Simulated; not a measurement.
Computed with B3LYP-D3(BJ)/def2-SVPD // PBE0-D3(BJ)/def2-SVP run with an electronic-structure code. Gas-phase values, no solvent. B3LYP has the VWN-RPA correlation part, as in Gaussian.

Reference species: B20 double ring (neutral, multiplicity 1).

The LUMO is -3.48 eV and the vertical electron affinity (Delta-SCF) comes out as 2.12 eV.

Changed species: B12 (quasi-planar).

Predict the effect on the LUMO and vertical electron affinity (Delta-SCF).

the LUMO drops by 0.07 eV, to -3.55 eV; the vertical electron affinity (Delta-SCF) drops by 0.18 eV, to 1.94 eV.
